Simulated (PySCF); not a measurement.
Ligands exchanged one at a time, Sn SiH3-C2H5. Isolated molecules, 0 K electronic values unless said otherwise. One relaxed conformer stands for each flexible species; it need not be the lowest. Strings in code marks are SMILES.

The HOMO from two functionals at the same geometries (PBE0-D3(BJ)/def2-SVP), both in PySCF: PBE-D3(BJ)/def2-TZVP and M06-2X/def2-TZVP. 

```json
[
 {"species": "0 of 4 SiH3 replaced by C2H5 (`[SiH3][Sn]([SiH3])([SiH3])[SiH3]`)", "M06-2X/def2-TZVP (eV)": "-8.41"},
 {"species": "1 of 4 SiH3 replaced by C2H5 (`C[CH2][Sn]([SiH3])([SiH3])[SiH3]` (C–C–Sn–Si torsion 58°))", "M06-2X/def2-TZVP (eV)": "-8.24"},
 {"species": "2 of 4 SiH3 replaced by C2H5 (`C[CH2][Sn]([SiH3])([SiH3])[CH2]C` (C–C–Sn–Si torsion 63°, Si–Sn–C–C torsion -56°))", "M06-2X/def2-TZVP (eV)": "-8.07"},
 {"species": "4 of 4 SiH3 replaced by C2H5 (`C[CH2][Sn]([CH2]C)([CH2]C)[CH2]C`)", "M06-2X/def2-TZVP (eV)": "-8.11"}
]
```

Q: What does PBE-D3(BJ)/def2-TZVP give for each?

A: 
- 0 of 4 SiH3 replaced by C2H5 (`[SiH3][Sn]([SiH3])([SiH3])[SiH3]`): -6.63
- 1 of 4 SiH3 replaced by C2H5 (`C[CH2][Sn]([SiH3])([SiH3])[SiH3]` (C–C–Sn–Si torsion 58°)): -6.43
- 2 of 4 SiH3 replaced by C2H5 (`C[CH2][Sn]([SiH3])([SiH3])[CH2]C` (C–C–Sn–Si torsion 63°, Si–Sn–C–C torsion -56°)): -6.23
- 4 of 4 SiH3 replaced by C2H5 (`C[CH2][Sn]([CH2]C)([CH2]C)[CH2]C`): -5.87
Over these rows, drawn at random from the members with no instability flagged (it was tested for open shells, ions and some series alone), PBE minus M06-2X: mean +1.92 eV, from +1.78 eV to +2.24 eV.
